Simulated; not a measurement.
Question: The meitnerium ion Mt10+ is in [Hg] 5f14 6p5. Calculated with a radial shooting solver on a logarithmic mesh with Libxc functionals: scalar-relativistic Kohn-Sham, PBE, spin-polarised, spherical densities, finite nucleus; Fermi nuclear charge, rms radius of each element as measured or else 0.836 A^(1/3) + 0.57 fm. Open shells are filled with parallel spins first. One electron is removed from 5f, 6s, 5d, 6p in turn, with full relaxation. Which removal costs least, and what does each cost?

Answer: 6p 197.11 eV; 5f 207.99 eV; 6s 265.14 eV; 5d 391.63 eV. The 6p electron leaves first.

Run times: 5 timed runs behind this needed 0.32 to 0.39 s of wall time each (median 0.38 s), on one thread (processor not recorded).
